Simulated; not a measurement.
All-electron atom: Md IV in [Rn] 5f11 6d1 (not the ground configuration). Calculated with a radial shooting solver on a logarithmic mesh with Libxc functionals: Dirac Kohn-Sham, PBE, spin-unpolarised, spherical densities, finite nucleus; open shells are shared between the two j in proportion to 2j + 1; Fermi nuclear charge, rms radius 5.89 fm (estimated from 0.836 A^(1/3) + 0.57 fm).

Unscreened Slater integrals over Kohn-Sham orbitals (eV). Large and small components are both included.

integral,value
"F0(6d5/2,6d5/2)",10.867
"F2(6d5/2,6d5/2)",5.8349
"F4(6d5/2,6d5/2)",3.9027
"F0(6d5/2,6d3/2)",11.114
"F2(6d5/2,6d3/2)",5.9506
"G2(6d5/2,6d3/2)",5.9336
"G4(6d5/2,6d3/2)",3.9696
"F0(6d5/2,5f7/2)",13.452
"F2(6d5/2,5f7/2)",4.1644
"F4(6d5/2,5f7/2)",2.1404
"G1(6d5/2,5f7/2)",1.9931
"G3(6d5/2,5f7/2)",1.5831
"G5(6d5/2,5f7/2)",1.2176
"F0(6d5/2,5f5/2)",13.499
"F2(6d5/2,5f5/2)",4.0611
"F4(6d5/2,5f5/2)",2.0572
"G1(6d5/2,5f5/2)",1.8205
"G3(6d5/2,5f5/2)",1.4750
"G5(6d5/2,5f5/2)",1.1420
"F0(6d3/2,6d3/2)",11.383
"F2(6d3/2,6d3/2)",6.1023
"F0(6d3/2,5f7/2)",14.015
"F2(6d3/2,5f7/2)",4.5561
"G3(6d3/2,5f7/2)",1.8401
"G5(6d3/2,5f7/2)",1.4049
"F0(6d3/2,5f5/2)",14.068
"F2(6d3/2,5f5/2)",4.4495
"G1(6d3/2,5f5/2)",2.1782
"G3(6d3/2,5f5/2)",1.7201
"F0(5f7/2,5f7/2)",24.223
"F2(5f7/2,5f7/2)",12.067
"F4(5f7/2,5f7/2)",7.9034
"F6(5f7/2,5f7/2)",5.8136
"F0(5f7/2,5f5/2)",24.548
"F2(5f7/2,5f5/2)",12.234
"F4(5f7/2,5f5/2)",8.0172
"G2(5f7/2,5f5/2)",12.212
"G4(5f7/2,5f5/2)",8.0052
"G6(5f7/2,5f5/2)",5.8910
"F0(5f5/2,5f5/2)",24.886
"F2(5f5/2,5f5/2)",12.418
"F4(5f5/2,5f5/2)",8.1452

The calculation behind this took 0.21 s of wall time on one thread (processor not recorded).
